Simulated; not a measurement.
Born–Oppenheimer molecular dynamics of Ge₂H₆ (8 atoms, charge 0, multiplicity 1). It starts from a relaxed structure.

Theory: RHF/def2-SVP.

```
ensemble        : NVT, Langevin thermostat
time step       : 4 fs
steps asked     : 40
set temperature : 3000 K
friction        : 0.005 /fs
seed            : 637649
```

First frame:

```xyz
8
Properties=species:S:1:pos:R:3
Ge 0.002 0.000 -0.028
Ge -0.001 0.000 2.429
H -1.422 -0.228 2.961
H 0.908 -1.117 2.958
H 0.513 1.345 2.958
H 1.427 0.203 -0.560
H -0.888 1.133 -0.557
H -0.537 -1.336 -0.557
```

Problem. What does the run give?

Solution. All steps were run.

- steps done: 40
- time covered: 160 fs
- mean temperature over the second half: 269480 K
- spread of the potential energy over the second half: 97.2 meV per atom
- mean potential energy of the second half above the start: 4340.8 meV per atom

The temperature shot up to 430000 K, far beyond the bath's, so the integration failed: the time step of 4 fs is too long for the fastest motions that this run met, and the later frames carry no physical meaning.

Problem. What happens to the structure?

Solution. Parted: Ge1–Ge2 2.46 → 3.44 Å, Ge1–H6 1.53 → 39.51 Å, Ge1–H7 1.53 → 76.88 Å, Ge1–H8 1.53 → 3.97 Å, Ge2–H3 1.53 → 25.43 Å, Ge2–H4 1.53 → 210.91 Å. It ends as Ge + Ge + H + H + H + H + H + H. Pairs count as bonded within 1.25 times the sum of covalent radii (0.12 Å more for H–H). This is one draw of velocities; another would differ in detail.

Problem. How do temperature and energy run in time?

Solution. 
| time (fs) | T (K) | potential energy less start (eV) |
| --- | --- | --- |
| 0 | 2625 | 0.000 |
| 12 | 9159 | 9.310 |
| 24 | 7473 | 14.744 |
| 36 | 31144 | 20.167 |
| 48 | 37251 | 25.757 |
| 60 | 38522 | 28.376 |
| 72 | 430345 | 32.552 |
| 84 | 383066 | 33.493 |
| 96 | 333242 | 33.648 |
| 108 | 295428 | 34.887 |
| 120 | 260294 | 34.890 |
| 132 | 228863 | 35.215 |
| 144 | 203492 | 35.228 |
| 156 | 185918 | 35.992 |

The run took 79 s on 1 thread of Intel(R) Xeon(R) 6975P-C (Granite Rapids), on a shared host, peak memory 0.26 GiB.
